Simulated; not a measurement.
Reactions of CH3B2FO (`BB1OC1F`).

Isolated molecules relaxed with PBE0-D4/def2-TZVP; ΔE leaves out vibrations. CBS: MP2 limit from def2 TZ/QZ plus the TZ coupled-cluster correction, frozen cores. This one scheme is used for every species. Functionals use def2-TZVPP. For Br outer-core shells are correlated without core-valence functions, which leaves a few kJ/mol of doubt a bond. Scalar relativity is left out up to krypton. Each species was taken in one conformer, which may not be the lowest. Close contacts that the SMILES don't draw, and that count in the energies: H···Al 1.99 Å in `B[NH][AlH][Cl]`.

| reaction | B2PLYP (kJ/mol) | PBE0-D4 (kJ/mol) | ωB97X-V (kJ/mol) | MP2/CBS(def2) (kJ/mol) |
| --- | --- | --- | --- | --- |
| `BB1OC1F` + `N[SiH2][SiH3]` → `BN[SiH2][SiH3]` + `FC1BO1` | -143 | -135 | -138 | -149 |
| `BB1OC1F` + `[NH2][AlH][Cl]` → `B[NH][AlH][Cl]` + `FC1BO1` | -119 | -120 | -118 | -129 |
| `BB1OC1F` + `CN[SiH2]N` → `BN(C)[SiH2]N` + `FC1BO1` | -144 | -137 | -140 | -152 |
| `BB1OC1F` + `C=C(Cl)Br` → `BC(=C)Br` + `FC1OB1Cl` | -174 | -165 | -166 | -178 |
| `BB1OC1F` + HCl → `BCl` + `FC1BO1` | -99 | -90 | -95 | -105 |
| `BB1OC1F` + `CCNC(C)(C)C` → `BN(CC)C(C)(C)C` + `FC1BO1` | -150 | -145 | -147 | -165 |
| `BB1OC1F` + `CC=N` → `BN=CC` + `FC1BO1` | -128 | -124 | -118 | -129 |

Q: Give the CCSD(T)/CBS values in the same order. (An estimate is asked.)

A: Computed: -143, -124, -145, -172, -97, -156, -121 kJ/mol.

Largest T1 diagnostic: 0.016, for `BB1OC1F`.

Wall times of runs on species here (2 to 24 atoms): PBE0-D4/def2-TZVPP single point (17 runs), 0.2 to 7.5 s each on 2 to 4 threads, plus one NVIDIA H100 GPU for 2 of the runs; PBE0-D4/def2-TZVP vibrational analysis (13 runs), 1.5 s to 2.5 min each on 2 to 4 threads. They ran on various AMD EPYC, Arm Neoverse and Intel Xeon processors (where recorded). Some hosts and some GPUs were shared with other jobs. The program was a development build.
